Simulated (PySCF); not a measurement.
Members of one series of related molecules.

All values: wB97X-D/def2-SVPD (PySCF) at GFN2-xTB geometries, gas phase, one conformer each. Core orbitals are frozen in the response; Δα² is half the sum of the squared differences of the principal polarisabilities.

Task: Rank by polarisability anisotropy Δα, highest first.
A. `[CH3:1][CH2:2][Si:3]([NH2:4])([F:5])[F:6]` with C1–C2–Si3–N4 53°, C2–Si3–N4–H -165° and 49°
B. `[CH3:1][SiH2:2][Si:3]([F:4])([F:5])[PH2:6]` with C1–Si2–Si3–F4 -160°, Si2–Si3–P6–H 47° and -46°
C. `[NH2:1][Si:2]([F:3])([F:4])[SiH3:5]` with H–N1–Si2–F3 -170° and 41°

Result: B (5.11 Å³), C (2.08 Å³), A (1.32 Å³).

All values together:

```csv
SMILES,change,formula,μ (D),HOMO (eV),LUMO (eV),α (Å³),Δα (Å³),electrons,α per electron (Å³)
C[SiH2][Si](N)(F)F,parent,CH7F2NSi2,3.04,-10.21,1.42,10.67,2.07,66,0.162
C[SiH2][Si](F)(F)P,N replaced by P,CH7F2PSi2,3.63,-9.50,0.81,13.86,5.11,74,0.187
N[Si](F)(F)[SiH3],terminal C group replaced by H,F2H5NSi2,2.75,-10.30,1.13,8.97,2.08,58,0.155
CC[Si](N)(F)F,Si replaced by C,C2H7F2NSi,2.87,-10.25,1.88,8.18,1.32,58,0.141
N[Si](F)(F)[SiH2][SiH3],C replaced by Si,F2H7NSi3,2.59,-10.21,1.02,13.48,5.04,74,0.182
```

Conformers: `[CH3:1][SiH2:2][Si:3]([NH2:4])([F:5])[F:6]` with C1–Si2–Si3–N4 -63°, Si2–Si3–N4–H -48° and 163°; `[CH3:1][SiH2:2][Si:3]([F:4])([F:5])[PH2:6]` with C1–Si2–Si3–F4 -160°, Si2–Si3–P6–H 47° and -46°; `[NH2:1][Si:2]([F:3])([F:4])[SiH3:5]` with H–N1–Si2–F3 -170° and 41°; `[CH3:1][CH2:2][Si:3]([NH2:4])([F:5])[F:6]` with C1–C2–Si3–N4 53°, C2–Si3–N4–H -165° and 49°; `[NH2:1][Si:2]([F:3])([F:4])[SiH2:5][SiH3:6]` with H–N1–Si2–F3 37° and -173°, N1–Si2–Si5–Si6 180°.

Task: Give the shifts from the parent, `C[SiH2][Si](N)(F)F`.

Result: 
| SMILES | change in μ (D) | change in HOMO (eV) | change in LUMO (eV) | change in mean α (Å³) |
| --- | --- | --- | --- | --- |
| C[SiH2][Si](F)(F)P | +0.59 | +0.71 | -0.61 | +3.19 |
| N[Si](F)(F)[SiH3] | -0.29 | -0.09 | -0.29 | -1.70 |
| CC[Si](N)(F)F | -0.17 | -0.04 | +0.46 | -2.49 |
| N[Si](F)(F)[SiH2][SiH3] | -0.45 | 0.00 | -0.40 | +2.81 |

Run times: 5 timed runs behind this (TDDFT wB97X-D/def2-SVPD; inputs of 10 to 13 atoms) took 16 to 37 s of wall time each (median 33 s), on one thread of Arm Neoverse V2. The hosts were shared, so the times are rough.
